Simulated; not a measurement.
A trace of molecular dynamics of CH8ClNOSi2 (14 atoms, charge 0, multiplicity 1).

Method: RKS B3LYP-D4/STO-3G.

```
ensemble                      : NVE (velocity Verlet)
starting velocities drawn for : 1000 K
seed                          : 471640
```

```csv
time (fs),T (K),potential energy less start (eV),conserved less start (meV/atom)
0.0,1000,0.000,0.00
6.0,1128,2.385,184.54
12.0,1345,4.996,395.06
18.0,6558912,137.010,736365.67
24.0,26711766,23.506,2961079.22
30.0,26776810,30.415,2968779.24
36.0,26776791,31.496,2968854.34
42.0,26779020,30.417,2969024.28
48.0,26801680,46.054,2972651.74
54.0,26869040,46.352,2980136.18
60.0,26872110,48.053,2980597.76
```

Can this run be trusted? Judge the integration.

The conserved energy changed by up to 3e+06 meV per atom, so the integration failed: the time step of 3 fs is too long for the fastest motions that this run met, and the later frames carry no physical meaning.

Time of the run: 11 min on 1 thread of AMD EPYC 7R43 64-Core Processor (Zen 3), with other jobs on the host, peak memory 0.2 GiB.
